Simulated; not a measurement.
One start relaxed at several levels (unnamed code in def2-TZVP; the program runs unrestricted): B(Me)3, multiplicity 3.

```xyz
13

B      0.0101     0.0317    -0.0133
C      1.5564    -0.1304    -0.3918
H      1.9152    -1.1458    -0.1713
H      2.1030     0.5578     0.2426
H      1.7515     0.0899    -1.4079
C     -0.5219    -0.6894     1.2750
H     -1.1803    -1.5028     1.0523
H     -1.1962     0.0328     1.9051
H      0.2202    -1.0498     2.0357
C     -1.0073     0.7913    -0.9305
H     -1.9841     0.9775    -0.5024
H     -1.1050     0.2615    -1.8861
H     -0.5616     1.7757    -1.2075
```
Charge 0, spin multiplicity 3.

Saddle points are followed down their imaginary modes. Bonds are judged by distance (1.2 times the sum of covalent radii, 1.32 for bridging hydrogen, 1.5 where pieces are held stiffly; atoms across a flat four-ring of two O, N, S or halogen bridges, and doubly bridged s-block atoms, are not joined).

The multiplicity alone is fixed; the levels may sit in different spatial states.

```tsv
level	first stationary point	lowering from it (kcal/mol)	final structure	point group	B–C bonds (Å)	C–H bonds (Å)	lowest mode (cm⁻¹)	rough cost (core-s, shared machine)
PBE	minimum	0.0	same bonds, pyramidal, angles summing to 330°	Cs	1.571 to 1.699	1.093 to 1.110	137	500
r2SCAN	first-order saddle, 62i cm⁻¹	0.9	unit of C2H6B + CH3 held by a long B···C bond of 2.10 Å	Cs	1.571	1.082 to 1.101	109	1000
B3LYP (VWN5)	very flat minimum (lowest mode 4i cm⁻¹; its symmetry is not resolved)	0.0	complex of C2H6B + CH3 (closest contact B···H 3.1 Å)	Cs	1.548	1.080 to 1.101	4i	2000
PBE0	minimum	0.0	…	Cs	…	…	…	600
```

**Question.** Estimate the withheld PBE0 entries.

**Answer.** 
- PBE0, final structure: same bonds, pyramidal, angles summing to 329°
- PBE0, B–C bonds (Å): 1.568 to 1.695
- PBE0, C–H bonds (Å): 1.085 to 1.102
- PBE0, lowest mode (cm⁻¹): 119

PBE: At this level the state lies 98.7 kcal/mol above the end found at multiplicity 1.
PBE: At the end point <S²> = 2.00.
r2SCAN: At this level the state lies 97.3 kcal/mol above the end found at multiplicity 1.
r2SCAN, B3LYP (VWN5), PBE0: At the end point <S²> = 2.01.
r2SCAN: At the end point: Which piece holds the spin is not read from the run.
B3LYP (VWN5): At this level the state lies 100.5 kcal/mol above the end found at multiplicity 1.
B3LYP (VWN5): Which piece holds the spin is not read from the run.
B3LYP (VWN5): Distances between the pieces and their soft modes are only loosely converged.
PBE0: At this level the state lies 102.5 kcal/mol above the end found at multiplicity 1.
